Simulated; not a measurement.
Reactions of CH₇BOSi (`BO[SiH2]C`).

Calculated with an electronic-structure code (gas phase, PBE0-D4/def2-TZVP geometries, no zero-point term in ΔE). CCSD(T)/CBS adds triple-zeta CCSD(T) − MP2 to the extrapolated MP2 energy (def2 sets, frozen cores). This one scheme is used for every species. DFT in def2-TZVPP. Triplets are unrestricted, without spin–orbit coupling. For Br, Se outer-core shells are correlated without core-valence functions, which leaves a few kJ/mol of doubt a bond. Scalar relativity is left out up to krypton. One conformer a species, not always the lowest.

```csv
reaction,CCSD(T)/CBS(def2) (kJ/mol)
`BO[SiH2]C` + `[SiH3]S` → `BO[SiH2]S[SiH3]` + CH₄,?
`BO[SiH2]C` + `CBF` → `BCBF` + `C[SiH2]O`,127
`BO[SiH2]C` + `C1CC1` → `BC1CC1` + `C[SiH2]O`,111
`BO[SiH2]C` + HBr → `BO[SiH2]Br` + CH₄,?
`BO[SiH2]C` + `[SH][Zn][Cl]` → `C[S][Zn][Cl]` + `BO[SiH3]`,76
`BO[SiH2]C` + `BNC` → `BN(C)[SiH2]C` + `BO`,49
`BO[SiH2]C` → `BO[SiH3]` + `[CH2]` (triplet),486
`BO[SiH2]C` + `C[SeH]` → `C[SiH2][Se]C` + `BO`,24
`BO[SiH2]C` + `CCO` → `CCO[SiH2]C` + `BO`,?
`BO[SiH2]C` + H₂ → `BO[SiH3]` + CH₄,-17
```

(1) Fill in the missing values. (Best estimate.)

Largest T1 diagnostic: 0.014, for `BO`.

## Answers

(1) The calculation gave: `BO[SiH2]C` + `[SiH3]S` → `BO[SiH2]S[SiH3]` + CH₄: -73.2 kJ/mol; `BO[SiH2]C` + HBr → `BO[SiH2]Br` + CH₄: -99.9 kJ/mol; `BO[SiH2]C` + `CCO` → `CCO[SiH2]C` + `BO`: -4.9 kJ/mol.

Wall-clock times of runs on species here (2 to 15 atoms): PBE0-D4/def2-TZVPP single point (23 runs), 0.05 to 6.5 s each on 2 to 4 threads, plus one NVIDIA H100 GPU for one of the runs; PBE0-D4/def2-TZVP vibrational analysis (21 runs), 0.15 s to 3.4 min each on 2 to 4 threads. They ran on various AMD EPYC, Arm Neoverse and Intel Xeon processors (where recorded). Some hosts and some GPUs were shared, and the program was a development build.
